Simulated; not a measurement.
A set of 12 reactions (redistribution), with CCSD(T)/CBS values in kJ/mol:

```csv
reaction,ΔE
`[OH][Al]([OH])[F]` + `C[SiH2][BH][ZnH]` → `[OH][Al]([F])[ZnH]` + `C[SiH2]BO`,-59.3
`C[S][SnH2][CH3]` + `C=CBCl` → `C=[CH][SnH2][CH3]` + `CSBCl`,17.9
`[NH2][Mo]([OH])(=[S])=[S]` + `N[SiH]1[SiH2]S1` → `[NH2][Mo]([NH2])(=[S])=[S]` + `O[SiH]1[SiH2]S1`,-15.8
`[OH][Al]([OH])[F]` + `[SiH3]C1B[SiH2]1` → `[OH][Al]([OH])[CH]1B[SiH2]1` + `F[SiH3]`,10.3
`C#[C][GeH2][CH2]Cl` + `[OH][SnH2][Cl]` → `[OH][GeH2][CH2]Cl` + `C#[C][SnH2][Cl]`,-1.5
`OC([SiH3])N[SiH3]` + `[OH][SnH2][NH][SiH3]` → `[SiH3][NH][SnH2][SiH3]` + `OC(O)N[SiH3]`,14.2
`O[SiH](F)I` + `[SH][Zr]([SH])([SH])[SH]` → `F[SiH](S)I` + `[OH][Zr]([SH])([SH])[SH]`,12.3
`[O]=[Ta]([OH])([OH])[Cl]` + `CBC=O` → `[CH3][Ta](=[O])([OH])[OH]` + `O=CBCl`,58.0
`Cl[SiH2][SiH](Cl)Cl` + `[CH3][AlH][NH]C[SiH3]` → `[SiH3]C[SiH](Cl)Cl` + `[CH3][AlH][NH][SiH2]Cl`,-195.1
`CO[Si](S)(Cl)OC` + `CCN(C)BCl` → `CCN(C)[Si](Cl)(OC)OC` + `SBCl`,59.7
`[F][Sn]([F])([F])[Cl]` + `[Br][Al]1[SiH2][S]1` → `[F][Sn]([F])([Cl])[Br]` + `[F][Al]1[SiH2][S]1`,-69.9
`O[SiH2]N[SiH2]Cl` + `O[SiH2]N[Si](O)(O)O` → `O[SiH](O)N[SiH2]Cl` + `O[SiH2]N[SiH](O)O`,1.3
```

Computed with an electronic-structure code on PBE0-D4/def2-TZVP structures; ΔE is electronic, products minus reactants. CCSD(T)/CBS adds triple-zeta CCSD(T) − MP2 to the extrapolated MP2 energy (def2 sets, frozen cores). This one scheme is used for every species. DFT in def2-TZVPP. B3LYP here is the variant with VWN-RPA as its local correlation; programs differ in this. def2 core potentials past Kr. For Br, Ge, I, Mo, Sn, Ta, Zr outer-core shells are correlated without core-valence functions, which leaves a few kJ/mol of doubt a bond. Scalar relativity is left out up to krypton. Each species was taken in one conformer, which may not be the lowest.

(1) Give the mean, mean absolute and largest difference (level minus CCSD(T)/CBS, kJ/mol) for: PBE-D4, r2SCAN-D4, PBE0-D4, B3LYP-D4, ωB97X-V, ωB97M-V, PBE, HF/def2-TZVPP, MP2/def2-TZVPP, SCS-MP2/def2-TZVPP, CCSD/def2-TZVPP, CCSD(T)/def2-TZVPP, HF/def2-QZVPP, CCSD/CBS(def2). (Estimate.)

The largest T1 diagnostic in the set is 0.025, for `[NH2][Mo]([OH])(=[S])=[S]` (customary mark 0.02).

CCSD(T)/CBS is a level of theory with its own doubt, and the functionals carry their triple-zeta basis error, so these figures describe this set and don't rank the functionals.

Results:

(1) The calculation gave: 
```tsv
level	mean	mean absolute	largest
PBE-D4	0.3	7.7	29.2
r2SCAN-D4	0.7	3.8	9.4
PBE0-D4	-0.6	5.6	-17.7
B3LYP-D4	0.8	4.5	13.4
ωB97X-V	-0.5	4.6	-11.4
ωB97M-V	-1.8	3.3	-8.4
PBE	0.8	8.5	30.5
HF/def2-TZVPP	1.4	7.5	18.8
MP2/def2-TZVPP	-0.4	3.8	-12.4
SCS-MP2/def2-TZVPP	0.3	3.0	-6.5
CCSD/def2-TZVPP	-1.1	2.5	-6.6
CCSD(T)/def2-TZVPP	-1.2	2.6	-5.4
HF/def2-QZVPP	1.9	7.4	19.7
CCSD/CBS(def2)	0.1	1.5	3.5
```

Wall times of runs on species here (5 to 24 atoms): PBE-D4/def2-TZVPP single point (47 runs), 0.65 to 20 s each on 2 to 6 threads, plus one NVIDIA H100 GPU for 7 of the runs; wB97X-V/def2-TZVPP single point (47 runs), 2 to 22 s each on 2 to 6 threads, plus one NVIDIA H100 GPU for 7 of the runs; CCSD(T)/def2-QZVPP single point (3 runs), 13 s to 5.5 min each on 2 threads, plus one NVIDIA H100 GPU for one of the runs; PBE0-D4/def2-TZVP vibrational analysis (32 runs), 7.5 s to 5.1 min each on 2 to 4 threads, plus one NVIDIA H100 GPU for one of the runs. They ran on various AMD EPYC, Arm Neoverse and Intel Xeon processors (where recorded). Some hosts and some GPUs were shared with other jobs. The program was a development build.
